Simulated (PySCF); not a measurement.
Nuclear quadrupole coupling in trans-Ru(SiH3)2(CO)4

Compound: trans-Ru(SiH3)2(CO)4, C4H6O4RuSi2 (singlet state).
Geometry (PBE0-D3(BJ)/def2-SVP, Å), atoms numbered from 1 in this order:
```xyz
17
C4H6O4RuSi2 angstrom
Ru    -0.0025   -0.0036    0.0033
Si    -0.0125   -0.0109    2.4907
H     -1.3850   -0.2179    3.0562
H      0.4948    1.2775    3.0646
H      0.8501   -1.0986    3.0566
Si     0.0104    0.0167   -2.4838
H     -0.3171   -1.3238   -3.0687
H      1.3426    0.4149   -3.0436
H     -0.9914    0.9812   -3.0443
C      1.9317   -0.0208    0.0175
O      3.0699   -0.0307    0.0209
C     -1.9368    0.0116   -0.0227
O     -3.0750    0.0191   -0.0347
C      0.0145    1.9306    0.0100
O      0.0249    3.0686    0.0184
C     -0.0194   -1.9381    0.0090
O     -0.0277   -3.0763    0.0109
```

Field gradients from the PBE0/pcSseg-1 (def2-TZVP on Ru) density (PySCF, non-relativistic but for the core potentials past Kr), principal values in atomic units, ordered |Vxx| ≤ |Vyy| ≤ |Vzz|:

| atom | Vxx | Vyy | Vzz |
| --- | --- | --- | --- |
| O11 | -0.0846 | -0.2613 | 0.3459 |
| O13 | -0.0837 | -0.2619 | 0.3455 |
| O15 | -0.0837 | -0.2623 | 0.3459 |
| O17 | -0.0836 | -0.2624 | 0.3460 |

Find the asymmetry η = (Vxx − Vyy)/Vzz and the couplings χ = eQV/h (234.96 MHz × Q in barn × V in au), with Q(17O) = −0.0256 b.

```
atom         environment  nucleus     η  χzz (MHz)  χxx (MHz)  χyy (MHz)
 O11  oxygen bonded to C      17O  0.51     -2.081      0.509      1.572
 O13  oxygen bonded to C      17O  0.52     -2.078      0.503      1.575
 O15  oxygen bonded to C      17O  0.52     -2.081      0.503      1.578
 O17  oxygen bonded to C      17O  0.52     -2.081      0.503      1.578
```

The tensor is traceless: Vxx + Vyy + Vzz = 0.

What is Vzz at O17 in SI units (1 au = 9.71736 × 10²¹ V/m²)?

0.3460 au = 3.362 × 10²¹ V/m².

What couplings would deuterons (Q(2H) = 0.00286 b) have in place of the hydrogens, at this geometry?

```tsv
atom	bonded to	bond length (Å)	Vzz (au)	η	χzz (kHz)
H3	Si2	1.499	0.1402	0.00	94
H4	Si2	1.499	0.1401	0.01	94
H5	Si2	1.499	0.1400	0.01	94
H7	Si6	1.499	0.1402	0.00	94
H8	Si6	1.499	0.1402	0.00	94
H9	Si6	1.499	0.1399	0.01	94
```

Geometry: PBE0-D3(BJ)/def2-SVP; no solvent, vibrations or thermal averaging. Atoms past krypton carry effective core potentials; spin–orbit coupling is left out. A larger basis could move these couplings by a tenth or more.

Run time: the PBE0/pcSseg-1 Ru:def2-TZVP NMR shielding run behind this (17 atoms in its input) needed 1.7 min of wall time on one thread of AMD EPYC 7R43, with a peak memory of 1.5 GiB. The host was shared, so the time is rough.
